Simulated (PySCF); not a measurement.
Predicted spectroscopic data

PySCF 2.14.0 with density-fitted response routines calculation with geometry from GFN2-xTB and σ from GIAO-PBE0/pcSseg-1; non-relativistic, no solvent, rapidly exchanging positions averaged, single conformer.

Chemical shifts δ = σref − σ; 1H (σ = 31.72 ppm) and 13C (σ = 186.93 ppm) vs TMS, all at this level. Where no couplings were computed, multiplicities follow the n + 1 count of equivalent neighbours, and m marks all less simple cases (inequivalent or close neighbours, rings, F or P nearby). Shifts are as computed. Against solution values, carbons near 30 ppm lie about +3 ppm off and those near 130 ppm about +5 ppm; carbons on Cl a further +6 ppm. Of 1211 compounds with measured shifts, 218 miss one by over three times the rms of a fit or turn the order of signals round; such compounds aren't used in these exercises. Carbons bonded to Cl come out too deshielded. OH and NH positions are gas-phase values without hydrogen bonding to other molecules.

Compound 1 (C₅H₇N₃). 1H NMR (600 MHz, computed): δ 10.67 (br s, 1H), 7.66 (s, 1H), 1.78 (m, 1H), 1.04 (m, 2H), 1.03 (m, 2H). 13C{1H} NMR (computed): δ 156.6 (C), 137.4 (CH), 13.8 (CH2), 10.0 (CH). Structure: `c1n[nH]nc1C1CC1`.

Compound 2 (C₈H₇ClO). 1H NMR (600 MHz, computed): δ 8.54 (d, 1H), 8.35 (s, 1H), 7.77 (m, 1H), 7.73 (m, 1H), 2.58 (s, 3H). 13C{1H} NMR (computed): δ 177.0, 144.6, 142.3, 138.3, 138.3, 136.3, 134.4, 23.6. Structure: SMILES Cc1cccc(C(=O)Cl)c1.

Compound 3 (C₇H₉Cl). 1H NMR (600 MHz, computed): δ 5.91 (s, 1H), 5.79 (t, 1H), 2.32 (m, 2H), 2.03 (m, 2H), 1.96 (s, 3H). 13C{1H} NMR (computed): δ 147.1 (C), 142.0 (C), 129.3 (CH), 125.5 (CH), 30.6 (CH2), 27.9 (CH2), 26.3 (CH3). Structure: SMILES ClC1=CCCC(C)=C1.

Time and hardware: 3 timed runs behind this (PBE0/pcSseg-1 NMR shielding; inputs of 15 to 17 atoms) needed 26 to 37 s of wall time each, on one thread of Intel Xeon 6975P-C or Intel Xeon Platinum 8175M (where recorded). Some hosts were shared, so the times are rough.
